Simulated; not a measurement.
Reactions of CH$_{8}$S$_{2}$Si$_{2}$ (`CSS[SiH2][SiH3]`).

Isolated molecules relaxed with PBE0-D4/def2-TZVP; ΔE leaves out vibrations. CCSD(T)/CBS is the MP2 limit (def2-TZVPP, def2-QZVPP) plus CCSD(T) − MP2 in def2-TZVPP, frozen cores. This one scheme is used for every species. Elements past krypton have def2 core potentials. For Ge, Te outer-core shells are correlated without core-valence functions, which leaves a few kJ/mol of doubt a bond. Scalar relativity is left out up to krypton. Each species was taken in one conformer, which may not be the lowest.

(1) Order these by ΔE at CCSD(T)/CBS, lowest first. (Estimate.)
A. `CSS[SiH2][SiH3]` + `[CH3][AlH][OH]` → `[CH3][AlH][O][SiH2][SiH3]` + `CSS`
B. `CSS[SiH2][SiH3]` + `[OH][Al]([OH])[Cl]` → `[OH][Al]([Cl])[O][SiH3]` + `CSS[SiH3]`
C. `CSS[SiH2][SiH3]` + `[GeH3][CH2][TeH]` → `[SiH3][SiH2]C[TeH]` + `CS[S][GeH3]`
D. `CSS[SiH2][SiH3]` + `[NH2][AlH][OH]` → `[OH][AlH][NH][SiH3]` + `CSS[SiH3]`
E. `CSS[SiH2][SiH3]` + `BNCC=C` → `BN([SiH3])CC=C` + `CSS[SiH3]`
F. `CSS[SiH2][SiH3]` + `C[SiH2]BS` → `[SiH3][SiH2]BS` + `C[SiH2]SSC`

Largest T1 diagnostic: 0.016, for `[SiH3][SiH2]BS`.

Results:

(1) B (-102.7 kJ/mol), D (-48.1 kJ/mol), A (-39.5 kJ/mol), E (-30.9 kJ/mol), F (-14.4 kJ/mol), C (-3.2 kJ/mol).

Wall times of runs on species here: PBE0-D4/def2-TZVP vibrational analysis (12 runs), 57 s to 3 min each. They ran on 2 to 4 threads of various AMD EPYC, Arm Neoverse and Intel Xeon processors (where recorded), plus one NVIDIA H100 GPU for one of the runs. Some shared hosts and GPUs; development build.
